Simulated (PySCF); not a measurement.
Intended: C₆H₁₃ (SMILES [CH2]CCCCC), doublet, at a GFN2-xTB geometry, TPSS/STO-3G run with PySCF.

The PySCF input:
```python
from pyscf import gto, scf, dft

mol = gto.Mole()
mol.atom = '''
C    -2.98430396   -0.66041146   -0.04973240
C    -1.58600614   -0.51915247    0.38081968
C    -0.85691671    0.60359329   -0.40073596
C     0.57074552    0.84124676    0.08712427
C     1.52002337   -0.31817981   -0.20726247
C     2.95401446    0.02034191    0.18271071
H    -3.22259204   -1.20158113   -0.94514443
H    -3.76064498   -0.08153014    0.41167488
H    -1.53785710   -0.27248627    1.44434508
H    -1.04629639   -1.45351122    0.20928618
H    -0.84553535    0.34537543   -1.46144559
H    -1.43041506    1.52616864
H     0.55920612    1.03502542    1.16245642
H     0.95525016    1.73927111   -0.40434564
H     1.48038554   -0.55392746   -1.27334677
H     1.20274833   -1.20545720    0.34319572
H     3.61586505   -0.81709521   -0.02581457
H     3.01601134    0.25037650    1.24428674
H     3.30853527    0.88474228   -0.37490878
'''
mol.basis = 'sto-3g'
mol.charge = 0
mol.spin = 1
mol.verbose = 4
mol.build()

mf = dft.UKS(mol)
mf.xc = 'tpss'
mf.kernel()
```

Output, abridged:

```
Traceback (most recent call last):
  File "input.py", line 29, in <module>
  File "site-packages/pyscf/gto/mole.py", line 2558, in build
  File "site-packages/pyscf/gto/mole.py", line 394, in format_atom
  File "site-packages/pyscf/gto/mole.py", line 394, in <listcomp>
  File "site-packages/pyscf/gto/mole.py", line 372, in str2atm
ValueError: Coordinates error in H    -1.43041506    1.52616864
```

Task: What went wrong, and how is it mended?

Result: The z coordinate of atom 12 was lost. The program stops before any SCF cycle: `ValueError: Coordinates error in H    -1.43041506    1.52616864`. Mend: give three coordinates.
```diff
 mol.atom = '''
-C    -2.98430396   -0.66041146   -0.04973240
-C    -1.58600614   -0.51915247    0.38081968
-C    -0.85691671    0.60359329   -0.40073596
-C     0.57074552    0.84124676    0.08712427
-C     1.52002337   -0.31817981   -0.20726247
-C     2.95401446    0.02034191    0.18271071
-H    -3.22259204   -1.20158113   -0.94514443
-H    -3.76064498   -0.08153014    0.41167488
-H    -1.53785710   -0.27248627    1.44434508
-H    -1.04629639   -1.45351122    0.20928618
-H    -0.84553535    0.34537543   -1.46144559
-H    -1.43041506    1.52616864
-H     0.55920612    1.03502542    1.16245642
-H     0.95525016    1.73927111   -0.40434564
-H     1.48038554   -0.55392746   -1.27334677
-H     1.20274833   -1.20545720    0.34319572
-H     3.61586505   -0.81709521   -0.02581457
-H     3.01601134    0.25037650    1.24428674
-H     3.30853527    0.88474228   -0.37490878
+    C    -2.984304   -0.660411   -0.049732
+    C    -1.586006   -0.519152    0.380820
+    C    -0.856917    0.603593   -0.400736
+    C     0.570746    0.841247    0.087124
+    C     1.520023   -0.318180   -0.207262
+    C     2.954014    0.020342    0.182711
+    H    -3.222592   -1.201581   -0.945144
+    H    -3.760645   -0.081530    0.411675
+    H    -1.537857   -0.272486    1.444345
+    H    -1.046296   -1.453511    0.209286
+    H    -0.845535    0.345375   -1.461446
+    H    -1.430415    1.526169   -0.287782
+    H     0.559206    1.035025    1.162456
+    H     0.955250    1.739271   -0.404346
+    H     1.480386   -0.553927   -1.273347
+    H     1.202748   -1.205457    0.343196
+    H     3.615865   -0.817095   -0.025815
+    H     3.016011    0.250377    1.244287
+    H     3.308535    0.884742   -0.374909
 '''
```
The mended run converges to -233.67072 Eh.
